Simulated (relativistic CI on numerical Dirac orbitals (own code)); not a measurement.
## Ts CXVI: sensitivity of the levels to the model

Base calculation: Dirac-Coulomb-Breit CI, KLI orbitals optimised for each configuration, model QED (radiative potential, 1s self-energy scaled to tabulated hydrogen-like ionisation energies up to Z = 110 and extrapolated), unscaled Slater integrals.

CI space: 1s2, 1s 2s, 1s 2p, 1s 3s, 1s 3p, 1s 3d, 1s 4s, 1s 4p, 1s 4d, 1s 4f, 1s 5s, 1s 5p, 1s 5d, 1s 5f, 1s 5g, 1s 6s, 1s 6p, 1s 6d, 2s2. Levels of other configurations are missing.

Variants: (1) valence Slater integrals scaled by 0.9; (2) Breit term removed. Shifts of the energy above 1s2 1S_0, in eV, for the lowest level and the first level of each name with at least 55 % of one term (blank where a level changes its place among those of its configuration and J or its character, or is not in the variant):

| Level | Base | Δ(1) | Δ(2) |
| --- | --- | --- | --- |
| 1s2 1S_0 | 0 | 0 | 0 |
| 1s 2p 3P°_1 | 173675 | 0 | +791 |
| 1s 2s 3S_1 | 173853 | +9 | +792 |
| 1s 2p 3P°_0 | 174041 | +4 | +386 |
| 1s 2s 1S_0 | 174426 | -29 | +597 |
| 1s 2p 3P°_2 | 189428 | +2 | +774 |
| 1s 2p 1P°_1 | 189507 | -4 | +746 |
| 1s 3p 3P°_1 | 211079 | 0 | +790 |
| 1s 3s 3S_1 | 211144 | +2 | +790 |
| 1s 3p 3P°_0 | 211166 | +1 | +693 |
| 1s 3s 1S_0 | 211291 | -7 | +737 |
| 1s 3d 3D_2 | 215765 | 0 | +795 |
| 1s 3p 3P°_2 | 215766 | +1 | +785 |
| 1s 3d 3D_1 | 215782 | 0 | +778 |

At this charge energies of transitions that change n are usually good to better than 1 %, and those within a shell (Δn = 0) to a few per cent.

Ionisation energy from the two ground configurations alone: base 237456 eV; Breit term removed 238248 eV.

LS names give the leading component of a level, which can be under half, so a name can repeat, a term be missing and a line seem to break the LS rules.

Time and hardware: 3 timed runs behind this took 0.19 to 1.7 s of wall time each, on one thread (processor not recorded).
